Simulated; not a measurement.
A made-up structure of C2H4BCl, singlet:

```xyz
8
angstrom
Cl -2.4867 0.8078 -0.4111
B -0.8739 0.2839 -0.1444
C 0.5672 0.6290 0.1625
C 0.1208 -0.8525 -0.0488
H 1.2030 1.0668 -0.6020
H -2.1869 -0.4841 -0.3106
H 0.4744 -1.3509 -0.9472
H 0.1336 -1.5009 0.8229
```

It is relaxed with PBE-D4/def2-SVP and then PBE0-D4/def2-TZVP. Atoms count as bonded within 1.22 times the sum of their covalent radii (H–H: 0.88 Å). The end point is not checked to be a true minimum.

Does its bonding change? (Judge from chemistry; the calculation decides.)

By the calculation: Yes. Formed: B2–H6; broken: Cl1–H6, B2–C4.

Where it ends: The first stage lowers the energy by 5.91 eV in 16 steps. It ends as C₂H₄BCl ([CH2][CH][BH][Cl]):
```csv
atom,x (Å),y (Å),z (Å)
Cl1,-2.2664,1.8669,-0.3975
B2,-1.4574,0.3642,-0.0110
C3,-0.0169,0.1067,-0.4607
C4,0.5792,-1.0503,-0.1549
H5,0.5372,0.8506,-1.0289
H6,-2.0772,-0.4424,0.6139
H7,1.5983,-1.2821,-0.4510
H8,0.0547,-1.8146,0.4114
```

Labels in which every atom is bracketed show which atoms are joined, not bond orders.

For scale, one of the runs: PBE0-D4/def2-TZVP relaxation, 154 basis functions, launched by `dft run in.yaml --threads 2 --pin off --events-out ev --progress --plain --max-ram 4352MiB`. The run took about 17 s on 2 CPU threads of a Oxide Virtual Turin-like (shared host).
